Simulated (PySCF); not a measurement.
## Finite-field polarisability of Cr⁺ (chromium, charge +1)

[Ar] 3d5, high-spin 6S determinant. Computed with PySCF 2.14 in aug-cc-pVDZ (7s6p4d2f, 59 functions), with no relativity, point nucleus. Frozen: [Ar]. Energy changes in a uniform field (μhartree):

| axis | F (au) | HF | MP2 | CCSD | CCSD(T) |
| --- | --- | --- | --- | --- | --- |
| x | 0.0047 | -99.906 | -116.242 | -118.318 | -120.312 |
| x | 0.0094 | -400.456 | -466.329 | -474.904 | -482.972 |

**Question.** Derive α along x at CCSD(T) from the two fields.

**Answer.** With ΔE = −αF²/2 − γF⁴/24, α = −(16 ΔE(F) − ΔE(2F))/(6F²) = 10.88 bohr³.

**Question.** And the mean polarisability at each level?

**Answer.** HF 9.039, MP2 10.51, CCSD 10.70, CCSD(T) 10.88 bohr³.

A double-zeta set is small for polarisabilities.
